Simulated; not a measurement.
Program: an electronic-structure code.

Input:

```yaml
crystal:
  periodic: [false, false, false]
  atoms:
    - { symbol: B, position_ang: [-0.307244, 0.413885, 0.258903] }
    - { symbol: "N", position_ang: [0.598061, 0.157418, 1.490432] }
    - { symbol: H, position_ang: [0.154781, -0.433566, 2.204831] }
    - { symbol: H, position_ang: [1.506979, -0.260809, 1.268904] }
    - { symbol: H, position_ang: [0.312528, 0.46678, -0.781024] }
    - { symbol: Cl, position_ang: [-1.789135, -0.718464, 0.172826] }
    - { symbol: "N", position_ang: [-0.792254, 1.894835, 0.665621] }
    - { symbol: H, position_ang: [-0.843241, 2.578075, -0.101008] }
    - { symbol: Si, position_ang: [0.570167, 2.291601, 1.948031] }
    - { symbol: H, position_ang: [0.348069, 1.920015, 3.384706] }
    - { symbol: H, position_ang: [1.970203, 2.338836, 1.417514] }
    - { symbol: H, position_ang: [0.225369, 3.780065, 1.993239] }
    - { symbol: H, position_ang: [-1.725282, 1.88423, 1.106124] }
basis:
  gaussian: { orbitals: "6-31G*" }
hamiltonian:
  xc: pbe
  dispersion: d4
neb:
  order_check: false
  images: 0
  f_tol: 0.05
  max_iterations: 8
  max_displacement: 0.02
  optimiser: lbfgs
  final_atoms:
    - { symbol: B, position_ang: [-0.0251173, 0.62652627, 0.54182885] }
    - { symbol: "N", position_ang: [-0.78720946, -0.48657777, 1.53879685] }
    - { symbol: H, position_ang: [-0.60650585, -1.45558775, 1.2424526] }
    - { symbol: H, position_ang: [-0.45957132, -0.36037546, 2.5064095] }
    - { symbol: H, position_ang: [1.14242133, 0.2883899, 0.55470468] }
    - { symbol: Cl, position_ang: [-0.85493848, 0.25121743, -1.11645617] }
    - { symbol: "N", position_ang: [-0.30462465, 1.97554386, 1.09221201] }
    - { symbol: H, position_ang: [-1.17221113, 2.40965597, 0.7657786] }
    - { symbol: Si, position_ang: [0.98310297, 3.08798506, 1.4779211] }
    - { symbol: H, position_ang: [1.93405623, 2.42967254, 2.43662688] }
    - { symbol: H, position_ang: [1.80449978, 3.59027083, 0.31892936] }
    - { symbol: H, position_ang: [0.38160529, 4.29392694, 2.14621437] }
    - { symbol: H, position_ang: [-1.80650642, -0.33774682, 1.52368038] }
  initial_path:
    images:
      - { positions_ang: [[-0.307244, 0.413885, 0.258903], [0.598061, 0.157418, 1.490432], [0.154781, -0.433566, 2.204831], [1.506979, -0.260809, 1.268904], [0.312528, 0.46678, -0.781024], [-1.789135, -0.718464, 0.172826], [-0.792254, 1.894835, 0.665621], [-0.843241, 2.578075, -0.101008], [0.570167, 2.291601, 1.948031], [0.348069, 1.920015, 3.384706], [1.970203, 2.338836, 1.417514], [0.225369, 3.780065, 1.993239], [-1.725282, 1.88423, 1.106124]] }
      - { positions_ang: [[-0.2588637, 0.28884512, 0.16351188], [0.37735444, 0.09990419, 1.61676564], [-0.20740329, -0.36571961, 2.28292139], [1.29077032, -0.11730077, 1.63191081], [0.48597547, 0.30214298, -0.74621899], [-1.79720804, -0.41413411, -0.1744843], [-0.70525054, 1.84005171, 0.65181065], [-1.05100886, 2.44705079, 0.0722909], [0.61729061, 2.39914266, 1.83790348], [0.80437361, 1.83623252, 2.95442835], [1.76522536, 2.77106194, 1.21056672], [0.17052196, 3.60280089, 2.24899024], [-1.26277635, 1.62282268, 1.27870221]] }
      - { positions_ang: [[-0.21048339, 0.16380524, 0.06812077], [0.15664787, 0.04239038, 1.74309928], [-0.56958758, -0.29787321, 2.36101178], [1.07456163, 0.02620747, 1.99491763], [0.65942294, 0.13750596, -0.71141397], [-1.80528108, -0.10980422, -0.5217946], [-0.61824707, 1.78526842, 0.6380003], [-1.25877671, 2.31602657, 0.24558979], [0.66441423, 2.50668432, 1.72777596], [1.26067823, 1.75245004, 2.52415069], [1.56024772, 3.20328788, 1.00361945], [0.11567492, 3.42553678, 2.50474148], [-0.8002707, 1.36141536, 1.45128043]] }
      - { positions_ang: [[-0.16210309, 0.03876537, -0.02727035], [-0.06405869, -0.01512342, 1.86943292], [-0.93177187, -0.23002682, 2.43910218], [0.85835295, 0.1697157, 2.35792444], [0.83287042, -0.02713106, -0.67660896], [-1.81335412, 0.19452567, -0.8691049], [-0.53124361, 1.73048512, 0.62418996], [-1.46654457, 2.18500236, 0.41888869], [0.71153784, 2.61422599, 1.61764844], [1.71698284, 1.66866755, 2.09387304], [1.35527008, 3.63551382, 0.79667217], [0.06082787, 3.24827267, 2.76049272], [-0.33776505, 1.10000804, 1.62385864]] }
      - { positions_ang: [[-0.11644116, 0.23468567, 0.16242938], [-0.30510895, -0.17227487, 1.7592209], [-0.82334986, -0.63854713, 2.04021898], [0.41904486, -0.00698135, 2.40741946], [0.93605405, 0.07804259, -0.26617108], [-1.49388224, 0.21342292, -0.95155532], [-0.45570396, 1.81217137, 0.78019731], [-1.36843342, 2.2598869, 0.53451866], [0.80205955, 2.77214568, 1.57107266], [1.78934064, 1.92233588, 2.20812432], [1.50501332, 3.62043283, 0.63742457], [0.16775368, 3.59682409, 2.55573327], [-0.82734551, 0.62075642, 1.59046589]] }
      - { positions_ang: [[-0.07077923, 0.43060597, 0.35212912], [-0.5461592, -0.32942632, 1.64900888], [-0.71492786, -1.04706744, 1.64133579], [-0.02026323, -0.1836784, 2.45691448], [1.03923769, 0.18321624, 0.1442668], [-1.17441036, 0.23232018, -1.03400575], [-0.3801643, 1.89385762, 0.93620466], [-1.27032228, 2.33477143, 0.65014863], [0.89258126, 2.93006537, 1.52449688], [1.86169844, 2.17600421, 2.3223756], [1.65475655, 3.60535183, 0.47817696], [0.27467949, 3.94537552, 2.35097382], [-1.31692597, 0.1415048, 1.55707313]] }
      - { positions_ang: [[-0.0251173, 0.62652627, 0.54182885], [-0.78720946, -0.48657777, 1.53879685], [-0.60650585, -1.45558775, 1.2424526], [-0.45957132, -0.36037546, 2.5064095], [1.14242133, 0.2883899, 0.55470468], [-0.85493848, 0.25121743, -1.11645617], [-0.30462465, 1.97554386, 1.09221201], [-1.17221113, 2.40965597, 0.7657786], [0.98310297, 3.08798506, 1.4779211], [1.93405623, 2.42967254, 2.43662688], [1.80449978, 3.59027083, 0.31892936], [0.38160529, 4.29392694, 2.14621437], [-1.80650642, -0.33774682, 1.52368038]] }
```

Command:

```bash
$ dft run input.yaml --threads 2 --pin off --max-ram 3072MiB --backend cpu --events-out ev --progress --plain --runs-dir out
```

Problem. What does the program answer?

Solution. The program refused the input.

```
Error: 2 input errors — fix all and re-run
  1. invalid value for `neb.images`: must be ≥ 1; got 0
  2. invalid value for `neb.initial_path`: its number of entries is 7 where neb.images is 0 — a listed band holds both endpoints and every movable image in path order, neb.images + 2 = 2 entries, and is never re-spaced: set neb.images to 5, or list 2 entries
```

Time and hardware: the PBE-D4/6-31G* path search behind this (13 atoms in its input) lasted 0.05 s of wall time on 2 threads of Intel Xeon at 2.5 GHz (Skylake/Cascade Lake). The host was shared with other jobs. The program was a development build.
